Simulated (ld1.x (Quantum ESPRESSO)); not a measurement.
## Scattering properties, RRKJ potential for U (Z = 92)

ld1.x (Quantum ESPRESSO) 7.5 input, shortened:

```
&input
   title='U', zed=92., rel=1, dft='PZ', iswitch=3,
   config='[Rn] 5f3 6d0 7s0 7p0'
 /
 &inputp
   pseudotype=2, tm=.false., rho0=0.005, lloc=-1, rcloc=1.05,
   nlcc=.true., rcore=1.05
 /
4
6S  1  0   2.00   0.00  2.20  2.20  0.0
6P  2  1   6.00   0.00  2.15  2.15  0.0
6D  3  2   0.00   0.00  3.80  3.80  0.0
5F  4  3   3.00   0.00  1.30  1.30  0.0
 &test
   configts(1)='5f3 6s2 6p6 6d0 7s0 7p0'
 /
```

The phase is arctan(r·u′/u) with u = r·R(r), unwrapped; energies in Ry, scanned from -7 to 5 Ry. A pole is an energy at which the radial function vanishes at the test radius. The pseudo phase is shifted by a multiple of π to meet the all-electron one at the reference energy, and phase errors are pseudo minus all-electron; the curves can meet again beyond the range given. Levels narrower than the energy grid can be missing from the lists of poles.

Q: For each channel, where are the poles, and over which energies does the pseudopotential scatter like the atom?

A:

| channel | radius (bohr) | reference energy (Ry) | poles, all-electron | poles, pseudo | unbroken range about the reference energy with phases within 0.05 rad | phase error 1 Ry above the reference energy (rad) |
| --- | --- | --- | --- | --- | --- | --- |
| s | 4.09 | -5.20 | -5.21, -1.10, 2.74 | -5.21, -1.40, 0.37, 3.68 | below -2.2 | -0.000 |
| p | 4.09 | -3.36 | -3.34, -0.14, 4.04 | -3.34, -0.18, 3.60 | below -1.3 | -0.000 |
| d | 4.09 | -1.65 | -1.49, 1.42 | -6.47, -1.49, 1.48 | -6.5 to -0.3 | +0.008 |
| f | 4.09 | -1.91 | -1.89, 0.42, 3.79 | -1.89, 0.42, 3.80 | the whole range | +0.000 |

Note: ghost states, extra bound levels that the all-electron valence spectrum of the same l lacks: s at -483.7 eV, p at -273.1 eV, d at -88.1 eV, s at -23.4 eV. A true bound ghost makes a file unfit for plane-wave use.

Phases in the p channel:

```
E (Ry)  all-electron  pseudo
 -7.00         1.466   1.466
 -6.48         1.460   1.460
 -5.96         1.454   1.454
 -5.44         1.446   1.446
 -4.92         1.436   1.436
 -4.40         1.422   1.422
 -3.88         1.402   1.402
 -3.36        -1.431  -1.431
 -2.84        -1.774  -1.774
 -2.32        -1.840  -1.840
 -1.80        -1.999  -2.002
 -1.28        -3.083  -3.129
 -0.76        -4.492  -4.505
 -0.24        -4.692  -4.700
  0.28        -4.786  -4.798
  0.80        -4.884  -4.911
  1.32        -5.110  -5.260
  1.84        -6.742  -7.264
  2.36        -7.601  -7.680
  2.88        -7.744  -7.783
  3.40        -7.806  -7.837
  3.92        -7.846  -7.879
  4.44        -7.879  -7.925
  4.96        -7.914  -8.001
```

The phases are scanned on a grid, which can step over a narrow ghost, so a range of agreement may be shorter than given.

Run time: the calculation behind this took 4.3 s on one thread (processor not recorded).
